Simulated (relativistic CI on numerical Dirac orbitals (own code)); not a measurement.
Og XXIII: q coefficients and field-shift factors

Computed by Dirac-Coulomb-Breit CI, KLI orbitals optimised for each configuration, derivatives by finite differences, unscaled Slater integrals, QED left out (own radial code, finite nucleus).

Configuration list (outside the closed core [Xe] 4f14 5d10): 5f¹⁰6s²6p⁶, 5f¹²6p⁶, 5f¹¹6s6p⁶, 5f¹²6s²6p⁴, 5f¹²6s6p⁵, 5f¹¹6p⁶7s, 5f¹⁰6p⁶7s². Levels of other configurations are missing.

With x = (α/α₀)² − 1 an excitation energy changes as ω = ω₀ + qx; K = 2q/ω₀ is the relative enhancement. Terms are leading LS components, so labels can repeat. The field-shift factor is F = δν/δ⟨r²⟩ for the transition from the lowest level.

Lowest level 5f¹²6s²6p⁴ ⁵I8.

```
         Level  ω₀ (cm⁻¹)  q (cm⁻¹)  F (GHz/fm²)
5f¹²6s²6p⁴ ³I7     4635.9     318.4         6.12
5f¹²6s²6p⁴ ³H6     5442.2     -2198         5.51
5f¹²6s²6p⁴ ³H6     9414.5      3093        -3.96
5f¹²6s²6p⁴ ³F4     9952.5      1936       -0.986
5f¹²6s²6p⁴ ³G5    15574.8      3128       -0.723
5f¹²6s²6p⁴ ³D3    17530.5      1694         1.32
5f¹²6s²6p⁴ ³F4    18819.5      3739       -0.707
5f¹²6s²6p⁴ ³G5    21447.9      3034         5.75
5f¹²6s²6p⁴ ³F2    22724.7      4298      -0.0621
5f¹²6s²6p⁴ ³F4    34576.6      3105       -0.102
5f¹²6s²6p⁴ ³D2    36033.2      2055         2.17
5f¹²6s²6p⁴ ³P0    40170.5      5971         8.75
5f¹²6s²6p⁴ ³D3    44195.2      3640         7.26
5f¹²6s²6p⁴ ³P1    45129.5      2855         10.5
5f¹²6s²6p⁴ ³H6    50804.1      8527        -24.6
5f¹²6s²6p⁴ ³F4    59993.9      7044        -17.4
5f¹²6s²6p⁴ ³P2    72150.7      7871      -0.0744
5f¹²6s²6p⁴ ³H5    83150.5     69760         71.3
5f¹²6s²6p⁴ ³I6    86882.5     67650         74.6
5f¹²6s²6p⁴ ⁵I7    86959.9     69950         72.6
5f¹²6s²6p⁴ ³G3    87937.6     72170         68.3
5f¹²6s²6p⁴ ³G4    90435.7     70900           73
5f¹²6s²6p⁴ ¹D2    93797.9     46290         47.5
```

At this charge energies of transitions that change n are usually good to better than 1 %, and those within a shell (Δn = 0) to a few per cent. Terms inside the open d or f shell come out 10 to 20 % too wide with unscaled integrals.

(1) Which transition from the lowest level has the largest |K|?

Results:

(1) 5f¹²6s²6p⁴ ³H5 at 83150.5 cm⁻¹, K = 1.68.
